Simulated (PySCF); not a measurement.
B3LYP has the VWN-RPA correlation part, as in Gaussian. 

Method: B3LYP-D3(BJ)/def2-TZVP in PySCF.

```python
import json, numpy as np
from pyscf import gto, dft
from fastk import lowrank_exchange
atoms = """
O      2.245525    -1.037162     0.574337
Si     1.340333     0.015591    -0.057273
Si    -1.010476    -0.040667     0.068952
H      1.890157     1.173124    -0.821308
H     -1.438644    -1.126213     0.973616
H     -1.539839    -0.259095    -1.298727
H     -1.487056     1.274422     0.560401
"""
def scf(charge, spin, dm0=None):
    mol = gto.M(atom=atoms, basis='def2-tzvp', ecp={}, charge=charge, spin=spin, verbose=4, max_memory=1680)
    mf = dft.KS(mol, xc='b3lyp').density_fit(auxbasis="def2-universal-jkfit")
    mf.disp = 'd3bj'
    mf.grids.level = 3
    mf.conv_tol = 1e-8
    mf.max_cycle = 60
    mf.kernel(dm0)
    if not mf.converged:
        mf = mf.newton().run(mf.mo_coeff, mf.mo_occ).undo_soscf()
    return mf
mf = scf(0, 0)
lowrank_exchange(mf)  # same exchange matrices as the stock routine, built faster for response steps
e, occ = np.ravel(mf.mo_energy), np.ravel(mf.mo_occ)
ev = 27.211386245988
occupied, empty = np.sort(e[occ > 0]) * ev, np.sort(e[occ == 0]) * ev
print("highest occupied levels (eV):", np.round(occupied[-6:], 3))
print("lowest empty levels (eV):", np.round(empty[:6], 3))
res = dict(converged=bool(mf.converged), energy=mf.e_tot, dispersion=float(mf.get_dispersion()) if mf.do_disp() else 0.0, nlc=bool(mf.do_nlc()), nao=mf.mol.nao, cycles=mf.cycles,
           occupied=occupied[-8:].tolist(), empty=empty[:8].tolist(), dipole=mf.dip_moment().tolist(), s2=float(mf.spin_square()[0]),
           mulliken=mf.mulliken_pop(verbose=3)[1].tolist(), meta_lowdin=mf.mulliken_meta(verbose=3)[1].tolist())
mf.grids = dft.gen_grid.Grids(mf.mol).set(level=1).build()  # coarser grid for the response steps
res["stable_to_uks"] = bool(mf.stability(internal=False, external=True, return_status=True)[3])
json.dump(res, open("result.json", "w"))
```

Output (fastk is a local helper that only speeds up exchange builds; the second block of atomic charges is the meta-Löwdin one):

```
nuclear repulsion = 135.150789812343
number of shells = 53
number of NR pGTOs = 204
number of NR cGTOs = 129
basis = def2-tzvp
ecp = {}

******** <class 'pyscf.df.df_jk.DFRKS'> ********
method = DFRKS
initial guess = minao
damping factor = 0
level_shift factor = 0
DIIS = <class 'pyscf.scf.diis.CDIIS'>
diis_start_cycle = 1
diis_space = 8
diis_damp = 0
SCF conv_tol = 1e-08
SCF conv_tol_grad = None
SCF max_cycles = 60
direct_scf = False
XC library pyscf.dft.libxc version 7.1.2
    S. Lehtola, C. Steigemann, M. J. T. Oliveira, and M. A. L. Marques,  SoftwareX 7, 1–5 (2018)
XC functionals = b3lyp
    P. J. Stephens, F. J. Devlin, C. F. Chabalowski, and M. J. Frisch,  J. Phys. Chem. 98, 11623 (1994)
radial grids:
    Treutler-Ahlrichs [JCP 102, 346 (1995); DOI:10.1063/1.469408] (M4) radial grids

becke partition: Becke, JCP 88, 2547 (1988); DOI:10.1063/1.454033
grids dens level: 3
symmetrized grids: False
small_rho_cutoff = 0
Initial guess from minao.
tot grids = 91680
******** <class 'pyscf.df.df.DF'> ********
auxbasis = def2-universal-jkfit
Calc dispersion correction with DFTD3.
Parameters: xc=b3lyp, version=d3bj, atm=False
init E= -656.62373142593
  HOMO = -0.305018581014565  LUMO = -0.122729550865785  gap/eV = 4.96034
cycle= 1 E= -656.460051132987  delta_E= 0.164  |g|= 1.09  |ddm|= 2.03
  HOMO = -0.0616468973825988  LUMO = -0.0494936413363787  gap/eV = 0.33071
cycle= 2 E= -652.379280069278  delta_E= 4.08  |g|= 3.67  |ddm|= 4.67
  HOMO = -0.276391597947866  LUMO = -0.101969739643295  gap/eV = 4.74626
cycle= 3 E= -656.699969816221  delta_E= -4.32  |g|= 0.18  |ddm|= 4.42
  HOMO = -0.259842798913646  LUMO = -0.0939908344855276  gap/eV = 4.51306
cycle= 4 E= -656.704674796907  delta_E= -0.0047  |g|= 0.126  |ddm|= 0.285
  HOMO = -0.272313783495212  LUMO = -0.0959877481095361  gap/eV = 4.79808
cycle= 5 E= -656.708448661471  delta_E= -0.00377  |g|= 0.051  |ddm|= 0.101
  HOMO = -0.274526300290566  LUMO = -0.0949785403559531  gap/eV = 4.88574
cycle= 6 E= -656.708933616819  delta_E= -0.000485  |g|= 0.0191  |ddm|= 0.0251
  HOMO = -0.276520367173909  LUMO = -0.0955123781896674  gap/eV = 4.92548
cycle= 7 E= -656.709010112676  delta_E= -7.65e-05  |g|= 0.00145  |ddm|= 0.0125
  HOMO = -0.276403856454692  LUMO = -0.0953350612047359  gap/eV = 4.92713
cycle= 8 E= -656.709010718754  delta_E= -6.06e-07  |g|= 0.000313  |ddm|= 0.00135
  HOMO = -0.276420511408346  LUMO = -0.0953647597903426  gap/eV = 4.92678
cycle= 9 E= -656.709010753766  delta_E= -3.5e-08  |g|= 0.000125  |ddm|= 0.000345
  HOMO = -0.276407732305902  LUMO = -0.0953604403640895  gap/eV = 4.92655
cycle= 10 E= -656.709010757063  delta_E= -3.3e-09  |g|= 1.72e-05  |ddm|= 8.65e-05
  HOMO = -0.276403034648303  LUMO = -0.0953597085830609  gap/eV = 4.92644
Extra cycle  E= -656.709010756738  delta_E= 3.26e-10  |g|= 4.45e-05  |ddm|= 3.77e-05
converged SCF energy = -656.709010756738
highest occupied levels (eV): [-10.455 -10.406  -9.919  -9.278  -8.692  -7.521]
lowest empty levels (eV): [-2.595 -0.772 -0.356  0.56   0.673  1.639]
Calc dispersion correction with DFTD3.
Parameters: xc=b3lyp, version=d3bj, atm=False
Dipole moment(X, Y, Z, Debye): -2.85367,  2.31020, -1.34119
 ** Mulliken atomic charges  **
charge of    0O =     -0.48143
charge of    1Si =      0.48712
charge of    2Si =      0.10095
charge of    3H =     -0.03846
charge of    4H =     -0.01327
charge of    5H =     -0.02678
charge of    6H =     -0.02812
 ** Mulliken atomic charges  **
charge of    0O =     -0.75129
charge of    1Si =      0.85249
charge of    2Si =      0.21904
charge of    3H =     -0.11990
charge of    4H =     -0.06118
charge of    5H =     -0.06830
charge of    6H =     -0.07087
tot grids = 27896
rhf_real2complex: lowest eigs of H = [0.12282278 0.17589179 0.18665054]
<class 'pyscf.df.df_jk.DFRKS'> wavefunction is stable in the real -> complex stability analysis
rhf_external: lowest eigs of H = [0.09478708 0.09875004 0.15477272]
<class 'pyscf.df.df_jk.DFRKS'> wavefunction is stable in the RHF/RKS -> UHF/UKS stability analysis
```

Cost: very roughly 22 core-seconds.
